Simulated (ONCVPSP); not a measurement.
**Ho: ONCV pseudisation with LDA (Perdew-Zunger), scalar-relativistic reference atom.**

The input file (ONCVPSP 4.0.1):

```
# ATOM AND REFERENCE CONFIGURATION
# atsym  z   nc   nv     iexc    psfile
  Ho 67.00   11    2        3      upf
#
#   n    l    f
    1    0    2.00
    2    0    2.00
    2    1    6.00
    3    0    2.00
    3    1    6.00
    3    2   10.00
    4    0    2.00
    4    1    6.00
    4    2   10.00
    5    0    2.00
    5    1    6.00
    4    3   11.00
    6    0    1.75
#
# PSEUDOPOTENTIAL AND OPTIMIZATION
# lmax
    3
#
#   l,   rc,      ep,       ncon, nbas, qcut
    0    3.00    0.00    4    7    2.80
    1    2.50    0.13    4    8    3.60
    2    3.00    0.14    4    8    3.50
    3    1.25    0.00    3    7   13.40
#
# LOCAL POTENTIAL
# lloc, lpopt,  rc(5),   dvloc0
    4    4    1.00    4.00
#
# VANDERBILT-KLEINMAN-BYLANDER PROJECTORs
# l, nproj, debl
    0    2    2.20
    1    2    2.20
    2    3    1.30
    3    2    1.90
#
# MODEL CORE CHARGE
# icmod, fcfact, rcfact
    1    0.70    0.00
#
# LOG DERIVATIVE ANALYSIS
# epsh1, epsh2, depsh
   -2.00    5.00    0.02
#
# OUTPUT GRID
# rlmax, drl
    6.00    0.01
#
# TEST CONFIGURATIONS
# ncnf
    4
# nvcnf
#   n    l    f
    2
    4    3   11.00
    6    0    2.00
#
    2
    4    3   11.00
    6    0    1.00
#
    2
    4    3   11.00
    6    0    0.00
#
    2
    4    3   12.00
    6    0    0.00
#
```

Command:

```bash
oncvpsp.x < Ho.dat > Ho.out
```

Resulting log (shortened: citation, most of the input echo, consistency checks and plot data are left out):

```
ONCVPSP  (Optimized Norm-Conservinng Vanderbilt PSeudopotential)
scalar-relativistic version 4.0.1

#   n    l    f        energy (Ha)
    1    0    2.00    -2.0378222E+03
    2    0    2.00    -3.4094515E+02
    2    1    6.00    -3.0217141E+02
    3    0    2.00    -7.6171341E+01
    3    1    6.00    -6.4324066E+01
    3    2   10.00    -4.9264546E+01
    4    0    2.00    -1.5068932E+01
    4    1    6.00    -1.1168174E+01
    4    2   10.00    -5.8995130E+00
    5    0    2.00    -1.9135124E+00
    5    1    6.00    -1.0120580E+00
    4    3   11.00    -1.7959015E-01
    6    0    1.75    -1.9106595E-01

Reference configufation results
  iterations    41
  all-electron total energy (Ha)   -1.26082315D+04

Begin loop to  construct optimized pseudo wave functions
and semi-local pseudopoentials for all angular momenta

   Wellstate for l =  0  n =  9
     eigenvalue =   2.0089
     asymptotic potential =   2.5089
     half-point radius =  6.0279

Calculating optimized projector #   1

 for l=   0

    Fraction of norm inside rc  0.272578
    Optimizing pswf for qcut=   2.81 a_B^-1,  ecut=   3.94 Ha
    Residual kinetic energy error=  1.70D-05 Ha
 ERROR pspot:  first pseudo wave function has node,          program will stop
 ERROR pspot: try changing psp parameters for this l
```

The run stopped because the optimised pseudo-wave of the first projector has a node, so the radial equation cannot be inverted for a potential.

The run took about 0.92 s on one core of a shared server CPU.
